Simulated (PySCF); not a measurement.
Several orderings of computed values.

Species are written as SMILES; each is one conformer at its optimised geometry, gas phase, non-relativistic unless stated. Electronic properties by PySCF.

Dipoles, sizes and rotational constants follow the conformer. The torsions of the flexible species, by atom-mapped SMILES:
- `[CH3:1][CH2:2][O:3][C:4](=[O:5])[O:6][Si@@H:7]([CH3:8])[Cl:9]`: C1–C2–O3–C4 81°, C2–O3–C4–O5 2°, O3–C4–O6–Si7 176°, C4–O6–Si7–C8 174°
- `[CH2:1]=[CH:2][C@@H:3]([CH3:4])[CH:5]1[CH2:6][NH:7][CH2:8]1`: C1–C2–C3–C4 119°, C2–C3–C5–C6 169°
- `[CH3:1][CH:2]([CH3:3])[CH2:4][CH2:5][S:6](=[O:7])(=[O:8])[OH:9]`: C1–C2–C4–C5 58°, C2–C4–C5–S6 55°, C4–C5–S6–O7 43°, H–O9–S6–C5 149°
- `[CH3:1][C:2]([CH3:3])([CH3:4])[CH2:5][PH2+:6][CH2:7][OH:8]`: C1–C2–C5–P6 -167°, C2–C5–P6–C7 -166°, C5–P6–C7–O8 -177°, H–O8–C7–P6 -179°
- `[CH3:1][O:2][C@@H:3]1[C@@H:4]([Cl:5])[C@@H:6]1[O:7][SiH2:8][OH:9]`: C1–O2–C3–C4 -82°, C4–C6–O7–Si8 -139°, C6–O7–Si8–O9 50°, H–O9–Si8–O7 14°
- `[CH3:1][O:2][C@@H:3]1[C@H:4]([Cl:5])[C@@H:6]1[O:7][SiH2:8][OH:9]`: C1–O2–C3–C4 -82°, C4–C6–O7–Si8 -139°, C6–O7–Si8–O9 48°, H–O9–Si8–O7 18°
- `[CH3:1][CH:2]([CH3:3])[NH2:4]`: H–N4–C2–C1 -179°, H–N4–C2–C1 -60°
- `[CH3:1]/[N:2]=[CH:3]/[C@@H:4]([SiH3:5])[C:6](=[C:7]=[O:8])[CH:9]=[O:10]`: N2–C3–C4–Si5 99°, C3–C4–C6–C7 75°, C4–C6–C9–O10 -5°

The conformers of `CCN=C1CCCC1`, `ClC[Si@H]1OCCOCO1` and `CCC[C@@H]1C=CCN1` aren't listed.

(1) Rank by HOMO–LUMO gap, lowest first (PBE0/pcSseg-1 at GFN2-xTB geometries).
A. `CC(C)CCS(=O)(=O)O`
B. `CC(C)(C)C[PH2+]CO`
C. `CCOC(=O)O[Si@@H](C)Cl`
D. `C=C[C@@H](C)C1CNC1`

(2) Rank by dipole moment, highest first (PBE0/pcSseg-1 at GFN2-xTB geometries).
A. `CCOC(=O)O[Si@@H](C)Cl`
B. `C(=C)[C@H](C1CNC1)C`
C. `CC(C)CCS(=O)(=O)O`
D. `CO[C@@H]1[C@@H](Cl)[C@@H]1O[SiH2]O`
E. `CO[C@@H]1[C@H](Cl)[C@@H]1O[SiH2]O`

(3) Give the two extremes of that set in atomic units.

(4) Rank by HOMO energy, lowest first (PBE0/pcSseg-1 at GFN2-xTB geometries).
A. `CC(C)N`
B. `CCN=C1CCCC1`
C. `O1CO[Si@H](OCC1)CCl`
D. `CCC[C@@H]1C=CCN1`
E. `[C@@H]1([C@H](O[SiH2]O)[C@@H]1OC)Cl`

(5) Rank by smallest rotational constant, lowest first (GFN2-xTB).
A. `CC(C)CCS(=O)(=O)O`
B. `CC(C)N`
C. `CC(C)(C)C[PH2+]CO`
D. `C=C[C@@H](C)C1CNC1`
E. `CCOC(=O)O[Si@@H](C)Cl`
F. `C/N=C/[C@@H]([SiH3])C(=C=O)C=O`

(6) By how much do the two ends of that ranking differ?

Answers

(1) D (6.66 eV), B (8.63 eV), C (9.11 eV), A (9.67 eV).

(2) E (3.66 D), C (2.76 D), D (2.54 D), A (1.72 D), B (1.23 D).

(3) `C=C[C@@H](C)C1CNC1`: 0.48 au; `CO[C@@H]1[C@H](Cl)[C@@H]1O[SiH2]O`: 1.44 au.

(4) C (-7.88 eV), E (-7.58 eV), A (-6.71 eV), B (-6.61 eV), D (-6.37 eV).

(5) E (0.525 GHz), F (0.595 GHz), C (0.727 GHz), A (0.833 GHz), D (1.080 GHz), B (4.709 GHz).

(6) By 4.184 GHz, between `CC(C)N` and `CCOC(=O)O[Si@@H](C)Cl`.

Run times: 11 timed runs behind this (PBE0/pcSseg-1 NMR shielding; inputs of 13 to 24 atoms) needed 5.7 to 89 s of wall time each (median 42 s), on one thread of various Arm Neoverse and Intel Xeon processors (where recorded). Some hosts were shared with other jobs.
